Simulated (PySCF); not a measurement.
# Computed vibrations of [Ce(CN)2]+

[Ce(CN)2]+ (singlet in the valence; each metal's 4f electrons, 1 of them, lie in its core potential, out of spins and levels). PySCF 2.14.0, RKS PBE0, Ce lcecp-1-SVP with ECP47, C def2-SVP, N def2-SVP; non-relativistic Hamiltonian with scalar-relativistic core potentials where named; density fitting; no spin-orbit coupling. Central differences of gradients.

```xyz
5

Ce    0.0000    0.0000   -0.4427
C     1.9588    0.0000    0.8728
N     2.9671    0.0000    1.4634
C    -1.9588    0.0000    0.8728
N    -2.9671    0.0000    1.4634
```

Run from Python with OMP_NUM_THREADS=2. Where DIIS fails, smearing, a level shift and second-order steps follow.
It took 31 s on 2 threads of Arm Neoverse V1, on a shared host.

Q: What are the harmonic wavenumbers and infrared intensities?

A: Modes are labelled in C2v; negative numbers are unstable modes, those under 60 cm⁻¹ near the noise; a finer grid moves soft modes by up to 10 cm⁻¹.
| cm⁻¹ | km/mol | symmetry |
| --- | --- | --- |
| 44 | 9.7 | a1 |
| 112 | 8.4 | b1 |
| 114 | 0.0 | a2 |
| 130 | 3.0 | b2 |
| 198 | 3.1 | a1 |
| 393 | 45.2 | a1 |
| 398 | 153.7 | b2 |
| 2264 | 346.0 | b2 |
| 2269 | 90.6 | a1 |

Q: Is this a minimum?

A: Yes, within the noise of the softest modes. Ideal gas at 298.15 K and 1 bar: S = 369.6 J/(mol K), Cp = 85.9 J/(mol K), H − H(0 K) = 20.8 kJ/mol (rigid rotor, harmonic modes, spin degeneracy alone, that of the 4f electrons in the core included; the modes under 60 cm⁻¹ make these uncertain).

An lcecp potential fixes the number of 4f electrons, so in runs with it no electron can move into or out of that shell.
